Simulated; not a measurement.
Consider the formal exchange of groups at the Si–B bond: `N[SiH2]BF` + `O=C/C=C\O` → `N[SiH2]C=O` + `O/C=C/BF`.

Gas-phase electronic energies from the program, PBE0-D4/def2-TZVP geometries. CBS: MP2 limit from def2 TZ/QZ plus the TZ coupled-cluster correction, frozen cores. Double bonds are as drawn, so ΔE can hold a change between cis and trans. Functionals use def2-TZVPP. B3LYP here is the variant with VWN-RPA as its local correlation; programs differ in this. HSE06 is defined as in plane-wave codes. One conformer a species, not always the lowest.

`N[SiH2]BF`:

```xyz
9

N    -0.052   -0.489   -1.473
Si    0.295    0.581   -0.166
B    -0.476   -0.239    1.529
F    -0.563    0.488    2.631
H     0.190   -0.239   -2.418
H     0.038   -1.483   -1.334
H    -0.321    1.903   -0.467
H     1.750    0.856    0.077
H    -0.860   -1.378    1.622
```

`O=C/C=C\O`:

```xyz
9

O    -0.279    1.303    1.151
C    -0.178    0.074    1.229
C     0.055   -0.767    0.099
C     0.175   -0.190   -1.128
O     0.087    1.096   -1.332
H    -0.272   -0.406    2.218
H     0.137   -1.838    0.214
H     0.353   -0.771   -2.030
H    -0.077    1.498   -0.420
```

`N[SiH2]C=O`:

Cartesian coordinates in Å:
```
N -0.305 -0.035 -1.432
Si -0.569 0.415 0.185
C 0.951 -0.327 1.100
O 1.749 -1.014 0.510
H -0.975 0.034 -2.176
H 0.439 -0.691 -1.617
H -1.798 -0.136 0.829
H -0.596 1.886 0.414
H 1.103 -0.132 2.188
```

`O/C=C/BF`:

```xyz
9

O    -0.122    1.506    1.574
C    -0.152    0.361    0.891
C     0.128    0.179   -0.410
B     0.029   -1.222   -0.982
F     0.297   -1.454   -2.266
H     0.139    2.225    0.987
H    -0.445   -0.465    1.532
H     0.418    1.037   -1.016
H    -0.291   -2.167   -0.311
```

```csv
level,ΔE (kcal/mol),difference from CCSD(T)/CBS
LDA (SPW92),2.3,8.5
PBE-D4,-1.1,5.1
revPBE-D4,-1.5,4.7
BLYP-D4,-3.6,2.6
r2SCAN-D4,-2.7,3.5
B97M-V,-4.4,1.8
PBE0-D4,-2.7,3.5
r2SCANh-D4,-3.3,2.9
r2SCAN0-D4,-4.0,2.2
HSE06-D4,-2.8,3.4
ωB97X-V,-4.6,1.6
ωB97M-V,-6.6,-0.4
B2PLYP,-5.3,0.9
PBE-QIDH,-4.3,1.9
PBE,-1.2,5.0
revPBE,-2.3,3.9
BLYP,-4.0,2.2
PBE0,-2.8,3.4
B3LYP,-4.9,1.3
r2SCAN0,-4.1,2.1
HSE06,-2.9,3.3
BHLYP,-6.8,-0.6
CAM-B3LYP,-5.0,1.2
LC-ωPBE,-4.0,2.2
RPA@PBE/def2-TZVPP,-4.7,1.5
HF/def2-SVP,-8.8,-2.6
MP2/def2-SVP,-4.4,1.8
CCSD/def2-SVP,-5.5,0.7
CCSD(T)/def2-SVP,-4.2,2.0
HF/def2-TZVPP,-10.9,-4.7
MP2/def2-TZVPP,-5.8,0.4
SCS-MP2/def2-TZVPP,-7.4,-1.2
CCSD/def2-TZVPP,-7.3,-1.1
CCSD(T)/def2-TZVPP,-5.8,0.4
HF/def2-QZVPP,-11.1,-4.9
MP2/def2-QZVPP,-6.1,0.1
SCS-MP2/def2-QZVPP,-7.7,-1.5
HF/CBS(def2),-11.1,-4.9
MP2/CBS(def2),-6.2,0.0
CCSD/CBS(def2),-7.7,-1.5
CCSD(T)/CBS,-6.2,0
```

Largest T1 diagnostic among the species: 0.018.

From BLYP to BHLYP (50 % exact exchange), in def2-TZVPP and without D4, ΔE moves by −2.9 kcal/mol. At CCSD(T), def2-SVP lies +2.0 kcal/mol from the extrapolated value and def2-TZVPP +0.4 kcal/mol. Leaving LDA and LC-ωPBE aside and taking each functional with its dispersion term where it has one, the values, not all of them listed here, spread over 5.6 kcal/mol, from BHLYP-D4 to PBE-D4. LDA lies +3.5 kcal/mol from PBE without D4.

CCSD(T)/CBS has its own doubt, a few kJ/mol and more with outer-core shells, so smaller differences from it don't rank the levels.

Wall times of runs on species here (9 atoms): revPBE-D4/def2-TZVPP single point (4 runs), 1.5 to 2.2 s each; PBE0-D4/def2-TZVPP single point (4 runs), 2.3 to 2.8 s each; CCSD(T)/def2-SVP single point (4 runs), 2.8 to 3.9 s each; r2SCAN0-D4/def2-TZVPP single point (4 runs), 3.3 to 5.5 s each; MP2/def2-QZVPP single point (4 runs), 17 to 20 s each; PBE0-D4/def2-TZVP vibrational analysis (4 runs), 84 s to 1.9 min each. They ran on 2 threads of Arm Neoverse V1 or Arm Neoverse V2 (where recorded). Some hosts were shared, so the times are rough. The program was a development build.
